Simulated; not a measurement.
Reactions of `[OH][AlH][Cl]`.

Program: an electronic-structure code. Geometries: PBE0-D4/def2-TZVP. ΔE: electronic, gas phase. CCSD(T)/CBS adds triple-zeta CCSD(T) − MP2 to the extrapolated MP2 energy (def2 sets, frozen cores). Small cases extrapolate CCSD(T) itself. No spin–orbit coupling; open shells (•) take unrestricted orbitals. def2 core potentials past Kr. For Ge, Sn outer-core shells are correlated without core-valence functions, which leaves a few kJ/mol of doubt a bond. Scalar relativity is left out up to krypton. One conformer a species, not always the lowest.

**Question.** Order these by ΔE at CCSD(T)/CBS, lowest first. (An estimate is asked.)
A. `[OH][AlH][Cl]` + `CC(F)(F)Cl` → `[Cl][AlH][Cl]` + `CC(O)(F)F`
B. `[OH][AlH][Cl]` + `[CH3]`• → `[O][AlH][Cl]`• + CH₄
C. `[OH][AlH][Cl]` + GeH₄ → `[Cl][AlH][GeH3]` + H₂O
D. `[OH][AlH][Cl]` + `O[Si@H](Cl)[Si@@H](O)F` → `[OH][Al]([OH])[Cl]` + `O[SiH](F)[SiH2]Cl`
E. `[OH][AlH][Cl]` + H₂ → `[OH][AlH2]` + HCl
F. `[OH][AlH][Cl]` + `CN[SiH3]` → `[OH][AlH][CH2]N[SiH3]` + HCl
G. `[OH][AlH][Cl]` + `C=C[CH2][SnH3]` → `C=[CH][AlH][OH]` + `Cl[CH2][SnH3]`
H. `[OH][AlH][Cl]` + `CN[SiH2][SiH2]N` → `C[NH][AlH][OH]` + `N[SiH2][SiH2]Cl`

**Answer.** A (-0.63 eV), D (-0.35 eV), H (+0.25 eV), B (+0.77 eV), C (+1.16 eV), E (+1.62 eV), F (+1.88 eV), G (+2.17 eV).

Largest T1 diagnostic: 0.013, for `[O][AlH][Cl]`•.

Extrapolated directly: `[OH][AlH][Cl]` + H₂ → `[OH][AlH2]` + HCl.

Wall times of runs on species here (2 to 15 atoms): PBE0-D4/def2-TZVP relaxation (24 runs), 0.15 to 96 s each on 2 to 4 threads, plus one NVIDIA H100 GPU for one of the runs; PBE0-D4/def2-TZVP vibrational analysis (22 runs), 0.15 s to 13 min each on 2 to 4 threads. They ran on various AMD EPYC, Arm Neoverse and Intel Xeon processors (where recorded). Some hosts and some GPUs were shared, so the times are rough. The program was a development build.
